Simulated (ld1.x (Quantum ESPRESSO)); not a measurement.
**Logarithmic derivatives: Ta (Z = 73), PAW**

ld1.x (Quantum ESPRESSO) 7.5 input, shortened:

```
&input
   title='Ta', zed=73., rel=1, dft='PZ', iswitch=3,
   config='[Xe] 4f14 5d3 6s1.75 6p0'
 /
 &inputp
   pseudotype=3, lpaw=.true., tm=.true., lloc=-1, rcloc=1.45,
   nlcc=.true., new_core_ps=.true.,
   which_augfun='BESSEL', rmatch_augfun=0.40
 /
8
5S  1  0   2.00   0.00  1.75  1.85  0.0
6S  2  0   1.75   0.00  1.75  1.85  0.0
5P  2  1   6.00   0.00  1.85  2.20  0.0
6P  3  1   0.00   0.00  1.85  2.20  0.0
5D  3  2   3.00   0.00  1.90  2.25  0.0
5D  3  2   0.00   1.70  1.90  2.25  0.0
4F  4  3  14.00   0.00  0.40  0.55  0.0
4F  4  3   0.00  -0.95  0.40  0.55  0.0
 &test
   configts(1)='4f14 5s2 5p6 5d3 6s1.75 6p0'
 /
```

The phase is arctan(r·u′/u) with u = r·R(r), unwrapped; energies in Ry, scanned from -8 to 5 Ry. A pole is an energy at which the radial function vanishes at the test radius. The pseudo phase is shifted by a multiple of π to meet the all-electron one at the reference energy, and phase errors are pseudo minus all-electron; the curves can meet again beyond the range given. Levels narrower than the energy grid can be missing from the lists of poles.

```csv
channel,radius (bohr),reference energy (Ry),"poles, all-electron","poles, pseudo",unbroken range about the reference energy with phases within 0.05 rad,phase error 1 Ry above the reference energy (rad)
s,2.44,-0.52,"-5.44, 3.34","-5.44, 3.35",the whole range,+0.000
p,2.44,-0.20,-2.82,"-5.68, -2.83, 4.19",-5.2 to 0.9,-0.035
d,2.44,-0.40,0.60,0.60,the whole range,+0.000
f,2.44,-1.96,"-1.93, 4.49","-1.93, 4.49",the whole range,+0.000
```

A Bessel basis up to 400 Ry misses an occupied level by 0.02 Ry, so cutoffs and ghosts were not judged. Its overlap operator is not positive definite in a basis up to 400 Ry (lowest eigenvalue p -0.24, d -0.06), so the file is unfit for use: the generalised eigenproblem breaks down once the basis is large enough, and its test numbers describe a broken file.

Phases in the s channel:

```json
{"E (Ry)": "-8.00", "all-electron": "1.405", "pseudo": "1.405"}
{"E (Ry)": "-7.52", "all-electron": "1.397", "pseudo": "1.397"}
{"E (Ry)": "-7.04", "all-electron": "1.387", "pseudo": "1.387"}
{"E (Ry)": "-6.56", "all-electron": "1.372", "pseudo": "1.372"}
{"E (Ry)": "-6.08", "all-electron": "1.342", "pseudo": "1.342"}
{"E (Ry)": "-5.60", "all-electron": "0.828", "pseudo": "0.828"}
{"E (Ry)": "-5.12", "all-electron": "-1.722", "pseudo": "-1.722"}
{"E (Ry)": "-4.64", "all-electron": "-1.763", "pseudo": "-1.763"}
{"E (Ry)": "-4.16", "all-electron": "-1.788", "pseudo": "-1.788"}
{"E (Ry)": "-3.68", "all-electron": "-1.812", "pseudo": "-1.812"}
{"E (Ry)": "-3.20", "all-electron": "-1.840", "pseudo": "-1.840"}
{"E (Ry)": "-2.72", "all-electron": "-1.876", "pseudo": "-1.876"}
{"E (Ry)": "-2.24", "all-electron": "-1.925", "pseudo": "-1.925"}
{"E (Ry)": "-1.76", "all-electron": "-1.999", "pseudo": "-1.999"}
{"E (Ry)": "-1.28", "all-electron": "-2.122", "pseudo": "-2.122"}
{"E (Ry)": "-0.80", "all-electron": "-2.364", "pseudo": "-2.364"}
{"E (Ry)": "-0.32", "all-electron": "-2.912", "pseudo": "-2.912"}
{"E (Ry)": "0.16", "all-electron": "-3.733", "pseudo": "-3.733"}
{"E (Ry)": "0.64", "all-electron": "-4.208", "pseudo": "-4.208"}
{"E (Ry)": "1.12", "all-electron": "-4.422", "pseudo": "-4.421"}
{"E (Ry)": "1.60", "all-electron": "-4.535", "pseudo": "-4.535"}
{"E (Ry)": "2.08", "all-electron": "-4.605", "pseudo": "-4.605"}
{"E (Ry)": "2.56", "all-electron": "-4.655", "pseudo": "-4.654"}
{"E (Ry)": "3.04", "all-electron": "-4.692", "pseudo": "-4.692"}
{"E (Ry)": "3.52", "all-electron": "-4.724", "pseudo": "-4.723"}
{"E (Ry)": "4.00", "all-electron": "-4.751", "pseudo": "-4.750"}
{"E (Ry)": "4.48", "all-electron": "-4.778", "pseudo": "-4.776"}
{"E (Ry)": "4.96", "all-electron": "-4.805", "pseudo": "-4.803"}
```

Run time: the run behind this took 2.4 s (wall time) on one thread (processor not recorded).
